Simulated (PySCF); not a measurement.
Someone meant to run PySCF with HF/def2-SV(P) on carbon atom (C), triplet.

The PySCF input:
```python
from pyscf import gto, scf

mol = gto.Mole()
mol.atom = '''
    C     0.000000    0.000000    0.000000
'''
mol.basis = 'def2-sv(p)'
mol.charge = 0
mol.spin = 2
mol.verbose = 4
mol.build()

mf = scf.UHF(mol)
mf.max_cycle = 4
mf.kernel()
mf.analyze()
```

The end of the log (the SCF cycles and their summary, printed earlier, are left out):

```
MO #9   energy= 0.71803305912452   | 0.801456422953044  occ= 0 | 0
MO #10  energy= 1.88910333963064   | 2.00996773281046   occ= 0 | 0
MO #11  energy= 1.88910333963064   | 2.02632115598643   occ= 0 | 0
MO #12  energy= 1.92109243656177   | 2.02632115598643   occ= 0 | 0

To work with the spin densities directly, `use mulliken_meta_spin()` only printing them here.

 ** Mulliken spin pop alpha/beta on meta-lowdin orthogonal AOs **
 ** Mulliken Spin Density (per AO)  **
spin_pop of  0 C 1s       -0.00001
spin_pop of  0 C 2s        0.00477
spin_pop of  0 C 3s       -0.00488
spin_pop of  0 C 2px       0.99395
spin_pop of  0 C 2py       0.99335
spin_pop of  0 C 2pz       0.00925
spin_pop of  0 C 3px       0.00171
spin_pop of  0 C 3py       0.00171
spin_pop of  0 C 3pz       0.00002
spin_pop of  0 C 3dxy      0.00000
spin_pop of  0 C 3dyz      0.00000
spin_pop of  0 C 3dz^2     0.00012
spin_pop of  0 C 3dxz      0.00000
spin_pop of  0 C 3dx2-y2    0.00000
 ** Mulliken Spin Density (per atom)  **
spin density of  0 C =      2.00000
 ** Mulliken pop alpha/beta on meta-lowdin orthogonal AOs **
 ** Mulliken pop       alpha | beta **
pop of  0 C 1s        0.99999 | 1.00000
pop of  0 C 2s        0.99904 | 0.99427
pop of  0 C 3s        0.00023 | 0.00512
pop of  0 C 2px       0.99395 | 0.00000
pop of  0 C 2py       0.99335 | 0.00000
pop of  0 C 2pz       0.00925 | 0.00000
pop of  0 C 3px       0.00171 | 0.00000
pop of  0 C 3py       0.00171 | 0.00000
pop of  0 C 3pz       0.00002 | 0.00000
pop of  0 C 3dxy      0.00000 | 0.00000
pop of  0 C 3dyz      0.00001 | 0.00001
pop of  0 C 3dz^2     0.00071 | 0.00059
pop of  0 C 3dxz      0.00001 | 0.00001
pop of  0 C 3dx2-y2    0.00000 | 0.00000
In total             4.00000 | 2.00000
 ** Mulliken atomic charges   ( Nelec_alpha | Nelec_beta ) **
charge of  0C =     -0.00000  (     4.00000      2.00000 )
Dipole moment(X, Y, Z, Debye):  0.00000, -0.00000, -0.00000
```

Problem. Diagnose this run.

Solution. max_cycle is too small for the SCF. The run doesn't converge: earlier in the log, after cycle 4, PySCF prints `SCF not converged.` and then goes on to the analysis. Mend: leave the default of 50.
```diff
 mf = scf.UHF(mol)
-mf.max_cycle = 4
 mf.kernel()
```
The mended run converges to -37.64523 Eh.
